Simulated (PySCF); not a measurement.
Species: C5H8O2.
Bonds: C1–C2 (double), C2–C3, C3–O4 (double), C3–O5, O5–C6, C6–C7. Hydrogens: H8, H9 on C1; H10 on C2; H11, H12 on C6; H13, H14, H15 on C7.

The same species was optimised twice, with GFN2-xTB and with PBE0-D3(BJ)/def2-SVP (PySCF), and the same property calculations (PySCF, gas phase) were run on both structures.

| coordinate | GFN2-xTB | PBE0-D3(BJ)/def2-SVP | change |
| --- | --- | --- | --- |
| C6–C7 (Å) | 1.517 | 1.506 | -0.011 |
| C1=C2 (Å) | 1.325 | 1.334 | +0.009 |
| C2–C3 (Å) | 1.480 | 1.483 | +0.003 |
| O5–C6 (Å) | 1.427 | 1.425 | -0.002 |
| C3=O4 (Å) | 1.206 | 1.206 | 0.000 |
| C3–O5 (Å) | 1.339 | 1.338 | -0.001 |
| C1–C2–C3 (°) | 121.3 | 120.4 | -0.9 |
| C3–O5–C6 (°) | 116.6 | 116.2 | -0.4 |
| C2–C3–O5 (°) | 110.7 | 111.0 | +0.3 |
| O4–C3–O5 (°) | 123.7 | 123.5 | -0.2 |
| C2–C3–O4 (°) | 125.6 | 125.5 | -0.1 |
| O5–C6–C7 (°) | 108.3 | 108.1 | -0.2 |
| C1–C2–C3–O4 (°) | 0 | 0 | 0 |
| C2–C3–O5–C6 (°) | 180 | 180 | 0 |
| C3–O5–C6–C7 (°) | 180 | 180 | 0 |

Rotational constants: A = 8213, B = 1365, C = 1188 MHz (GFN2-xTB) against A = 8267, B = 1366, C = 1190 MHz (PBE0-D3(BJ)/def2-SVP). Point groups within 0.08 Å: Cs and Cs. Atoms that the bonding makes alike are paired by their places after alignment.

On the GFN2-xTB structure: HOMO (eV) -8.01 [PBE0/pcSseg-1]; LUMO (eV) -1.28 [PBE0/pcSseg-1]; dipole (D) 1.72 [PBE0/pcSseg-1]; GIAO shielding of C1 (ppm) 46.7 [PBE0/pcSseg-1]; GIAO shielding of C2 (ppm) 50.2 [PBE0/pcSseg-1]; GIAO shielding of C3 (ppm) 14.6 [PBE0/pcSseg-1]; GIAO shielding of O4 (ppm) -73.7 [PBE0/pcSseg-1]; GIAO shielding of O5 (ppm) 113.2 [PBE0/pcSseg-1]; GIAO shielding of C6 (ppm) 123.1 [PBE0/pcSseg-1]; GIAO shielding of C7 (ppm) 170.8 [PBE0/pcSseg-1].

Q: What do these properties become on the PBE0-D3(BJ)/def2-SVP structure?

A: 
```tsv
property	level	on GFN2-xTB	on PBE0-D3(BJ)/def2-SVP	change
HOMO (eV)	PBE0/pcSseg-1	-8.01	-8.04	-0.03
LUMO (eV)	PBE0/pcSseg-1	-1.28	-1.31	-0.03
dipole (D)	PBE0/pcSseg-1	1.72	1.68	-0.04
energy, GFN2-xTB geometry as zero (kcal/mol)	PBE0/pcSseg-1	0.0	-0.2	-0.2
GIAO shielding of C1 (ppm)	PBE0/pcSseg-1	46.7	43.0	-3.7
GIAO shielding of C2 (ppm)	PBE0/pcSseg-1	50.2	48.3	-1.9
GIAO shielding of C3 (ppm)	PBE0/pcSseg-1	14.6	14.9	+0.3
GIAO shielding of O4 (ppm)	PBE0/pcSseg-1	-73.7	-72.3	+1.4
GIAO shielding of O5 (ppm)	PBE0/pcSseg-1	113.2	113.2	0.0
GIAO shielding of C6 (ppm)	PBE0/pcSseg-1	123.1	123.2	+0.1
GIAO shielding of C7 (ppm)	PBE0/pcSseg-1	170.8	169.1	-1.7
```

The heavy atoms differ by 0.013 Å rms after alignment. Among bonds between heavy atoms C6–C7 changes most (-0.011 Å). Changes are differences of the printed values. Neither structure is proved a minimum here.

Conformer computed: `[CH2:1]=[CH:2][C:3](=[O:4])[O:5][CH2:6][CH3:7]`: C1–C2–C3–O4 0°, C2–C3–O5–C6 180°, C3–O5–C6–C7 180°.

Wall times with 15 atoms in the input: PBE0/pcSseg-1 NMR shielding (2 runs), 13 to 14 s each; PBE0-D3(BJ)/def2-SVP geometry optimisation, 18 s. They ran on one thread (processor not recorded). Each time covers all that its run computed.
